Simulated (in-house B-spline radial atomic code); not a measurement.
Successive ionisation energies of thorium; each step leads to the configuration of the next row (after the last: [Kr] 4d9). NIST's values go from ground level to ground level; the uncertainty of those that are theory runs from under 0.1 % in few-electron ions to several per cent in heavy many-electron ones. Computed with a radial B-spline atomic code at the basis-set limit: non-relativistic Hartree-Fock, average of the configuration, point nuclei.

This level leaves out relativity, spin-orbit splitting included, which matters for heavy ions.

```json
{"ion": "Th31+", "configuration": "[Kr] 4d10 4f13", "ionisation energy (eV)": "1237.0", "tabulated value (eV)": "1160", "computed minus tabulated (eV)": "77.0", "highest orbital": "4f", "largest mean radius (bohr)": "0.3692"}
{"ion": "Th32+", "configuration": "[Kr] 4d10 4f12", "ionisation energy (eV)": "1299.4", "tabulated value (eV)": "1240", "computed minus tabulated (eV)": "59.4", "highest orbital": "4f", "largest mean radius (bohr)": "0.36757"}
{"ion": "Th33+", "configuration": "[Kr] 4d10 4f11", "ionisation energy (eV)": "1362.8", "tabulated value (eV)": "1310", "computed minus tabulated (eV)": "52.8", "highest orbital": "4f", "largest mean radius (bohr)": "0.36593"}
{"ion": "Th34+", "configuration": "[Kr] 4d10 4f10", "ionisation energy (eV)": "1427.2", "tabulated value (eV)": "1380", "computed minus tabulated (eV)": "47.2", "highest orbital": "4f", "largest mean radius (bohr)": "0.36428"}
{"ion": "Th35+", "configuration": "[Kr] 4d10 4f9", "ionisation energy (eV)": "1492.8", "tabulated value (eV)": "1460", "computed minus tabulated (eV)": "32.8", "highest orbital": "4f", "largest mean radius (bohr)": "0.36262"}
{"ion": "Th36+", "configuration": "[Kr] 4d10 4f8", "ionisation energy (eV)": "?", "tabulated value (eV)": "?", "computed minus tabulated (eV)": "?", "highest orbital": "?", "largest mean radius (bohr)": "?"}
{"ion": "Th37+", "configuration": "[Kr] 4d10 4f7", "ionisation energy (eV)": "?", "tabulated value (eV)": "?", "computed minus tabulated (eV)": "?", "highest orbital": "?", "largest mean radius (bohr)": "?"}
{"ion": "Th38+", "configuration": "[Kr] 4d10 4f6", "ionisation energy (eV)": "1695.6", "tabulated value (eV)": "1680", "computed minus tabulated (eV)": "15.6", "highest orbital": "4f", "largest mean radius (bohr)": "0.35761"}
{"ion": "Th39+", "configuration": "[Kr] 4d10 4f5", "ionisation energy (eV)": "1765.2", "tabulated value (eV)": "1760", "computed minus tabulated (eV)": "5.2", "highest orbital": "4f", "largest mean radius (bohr)": "0.35593"}
{"ion": "Th40+", "configuration": "[Kr] 4d10 4f4", "ionisation energy (eV)": "1835.9", "tabulated value (eV)": "1830", "computed minus tabulated (eV)": "5.9", "highest orbital": "4f", "largest mean radius (bohr)": "0.35425"}
{"ion": "Th41+", "configuration": "[Kr] 4d10 4f3", "ionisation energy (eV)": "1907.6", "tabulated value (eV)": "1910", "computed minus tabulated (eV)": "-2.4", "highest orbital": "4f", "largest mean radius (bohr)": "0.35258"}
{"ion": "Th42+", "configuration": "[Kr] 4d10 4f2", "ionisation energy (eV)": "1980.3", "tabulated value (eV)": "1980", "computed minus tabulated (eV)": "0.3", "highest orbital": "4f", "largest mean radius (bohr)": "0.3509"}
{"ion": "Th43+", "configuration": "[Kr] 4d10 4f1", "ionisation energy (eV)": "?", "tabulated value (eV)": "?", "computed minus tabulated (eV)": "?", "highest orbital": "?", "largest mean radius (bohr)": "?"}
{"ion": "Th44+", "configuration": "[Kr] 4d10", "ionisation energy (eV)": "2403.0", "tabulated value (eV)": "2390", "computed minus tabulated (eV)": "13.0", "highest orbital": "4d", "largest mean radius (bohr)": "0.34756"}
```

Problem. Fill in the row of Th36+.

Solution. ionisation energy (eV): 1559.3; tabulated value (eV): 1530; computed minus tabulated (eV): 29.3; highest orbital: 4f; largest mean radius (bohr): 0.36096.

Problem. Fill in the row of Th37+.

Solution. ionisation energy (eV): 1626.9; tabulated value (eV): 1600; computed minus tabulated (eV): 26.9; highest orbital: 4f; largest mean radius (bohr): 0.35928.

Problem. Fill in the row of Th43+.

Solution. ionisation energy (eV): 2054.0; tabulated value (eV): 2060; computed minus tabulated (eV): -6.0; highest orbital: 4f; largest mean radius (bohr): 0.34923.

Timing: 15 timed runs behind this took 0.05 to 0.1 s of wall time each (median 0.08 s), on one thread (processor not recorded).
